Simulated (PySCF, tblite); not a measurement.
Isomers of C4H11NOSi3. Computed values, GFN2-xTB/tblite, gas phase, harmonic and unscaled. The method is semi-empirical: single wavenumbers can be off by several per cent or more. Modes of hydrogen on silicon can be 10 to 20 % off. One conformer each.

Electronic energies: PBE0/pcSseg-1 single points on the GFN2-xTB geometries (PySCF, gas phase).

| SMILES | electronic energy, lowest = 0 (kJ/mol) |
| --- | --- |
| C=C[SiH2]O[Si@@H]1C=C[SiH2]N1 | 0.0 |
| C=C1C=CO[Si@@H]1N([SiH3])[SiH3] | 121.8 |
| [SiH3]c1ccoc1N([SiH3])[SiH3] | 272.8 |
| [SiH3]N[Si@@H]1C=CC(O[SiH3])=C1 | 178.9 |
| COC[Si]1(C#N)[SiH2]C[SiH2]1 | 327.6 |

Problem. How do GFN2-xTB zero-point energies change the relative energies?

Solution. 
```csv
SMILES,ZPE (kJ/mol),of it from modes above 1550 cm⁻¹,electronic (kJ/mol),"with ZPE, lowest = 0 (kJ/mol)",lowest mode (cm⁻¹),rings
C=C[SiH2]O[Si@@H]1C=C[SiH2]N1,353.5,198.1,0.0,0.0,20,1
C=C1C=CO[Si@@H]1N([SiH3])[SiH3],343.2,188.1,121.8,111.5,16,1
[SiH3]N[Si@@H]1C=CC(O[SiH3])=C1,342.4,190.0,178.9,167.8,22,1
[SiH3]c1ccoc1N([SiH3])[SiH3],334.0,168.9,272.8,253.3,24,1
COC[Si]1(C#N)[SiH2]C[SiH2]1,356.3,189.6,327.6,330.4,28,1
```

The zero-point energies span 22.3 kJ/mol, from `[SiH3]c1ccoc1N([SiH3])[SiH3]` to `COC[Si]1(C#N)[SiH2]C[SiH2]1`. The order is unchanged.

Problem. And how do the electronic energies of GFN2-xTB itself compare?

Solution. `C=C[SiH2]O[Si@@H]1C=C[SiH2]N1` 8.9; `C=C1C=CO[Si@@H]1N([SiH3])[SiH3]` 0.0; `[SiH3]N[Si@@H]1C=CC(O[SiH3])=C1` 60.0; `[SiH3]c1ccoc1N([SiH3])[SiH3]` 34.9; `COC[Si]1(C#N)[SiH2]C[SiH2]1` 509.0 kJ/mol, lowest = 0. Against the energies above, taken from the same isomer `C=C[SiH2]O[Si@@H]1C=C[SiH2]N1`, the largest difference is 246.8 kJ/mol.

Wall times with 20 atoms in the input: PBE0/pcSseg-1 NMR shielding in PySCF (5 runs), 67 s to 2 min each. They ran on one thread of Arm Neoverse N1 or Arm Neoverse V2. The times give a sense of scale. The hosts were shared with other jobs.
